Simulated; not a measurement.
Question: Species: Hs3+. Configuration: [Rn] 5f13 6d5 7s1 (not the ground configuration). All-electron calculation, scalar-relativistic Kohn-Sham, BLYP, spin-polarised, spherical densities, finite nucleus; open shells are filled with parallel spins first (spin-orbit coupling, left out, can overturn this in heavy ions); Fermi nuclear charge, rms radius 5.97 fm (estimated from 0.836 A^(1/3) + 0.57 fm). Program: a radial shooting solver on a logarithmic mesh with Libxc functionals. Some entries of the table are withheld. Estimate them.

orbital  occ.  eigenvalue (Ry)  r(max) (bohr)  <1/r> (bohr^-1)
1s up       1        -12801.77       0.005804            170.6
1s down     1        -12801.77       0.005804            170.6
2s up       1        -2562.163        0.03682            40.31
2s down     1        -2562.149        0.03682            40.31
2p up       3        -1974.986        0.03347            29.84
2p down     3        -1974.973        0.03347            29.84
3s up       1        -681.4128         0.1060            14.50
3s down     1        -681.3903         0.1060            14.50
3p up       3        -523.8310         0.1133            11.65
3p down     3        -523.8065         0.1133            11.65
3d up       5        -420.4470        0.09359            10.56
3d down     5        -420.4221        0.09359            10.56
4s up       1        -192.2583         0.2348            6.353
4s down     1        -192.2354         0.2348            6.353
4p up       3        -141.1739         0.2597            5.268
4p down     3        -141.1542         0.2598            5.268
4d up       5        -101.7973         0.2623            4.727
4d down     5        -101.7743         0.2623            4.727
4f up       7        -64.12190         0.2219            4.377
4f down     7        -64.09336         0.2219            4.377
5s up       1        -49.85760         0.4705            2.992
5s down     1        -49.78360         0.4704            2.993
5p up       3        -33.03223         0.5344            2.482
5p down     3        -32.95049         0.5343            2.482
5d up       5        -18.94191         0.5895            2.111
5d down     5        -18.85587         0.5895            2.112
6s up       1        -10.40411         0.9483            1.333
6s down     1        -10.25794         0.9459            1.341
6p up       3              (1)          1.149              (2)
5f up       7              (3)         0.6661            1.649
5f down     6              (4)         0.6656            1.656
6p down     3              (5)          1.142              (6)
6d up       5         -2.70192          1.504           0.7250
7s up       1         -2.58578          2.125           0.5503
6d down     0         -2.45315          1.495           0.7203
7s down     0         -2.38582          2.158           0.5321

Answer: 
(1) 6p up eigenvalue (Ry): -6.06688
(2) 6p up <1/r> (bohr^-1): 1.033
(3) 5f up eigenvalue (Ry): -5.98249
(4) 5f down eigenvalue (Ry): -5.87454
(5) 6p down eigenvalue (Ry): -5.85509
(6) 6p down <1/r> (bohr^-1): 1.043

The calculation behind this took 1 s on one thread (processor not recorded).
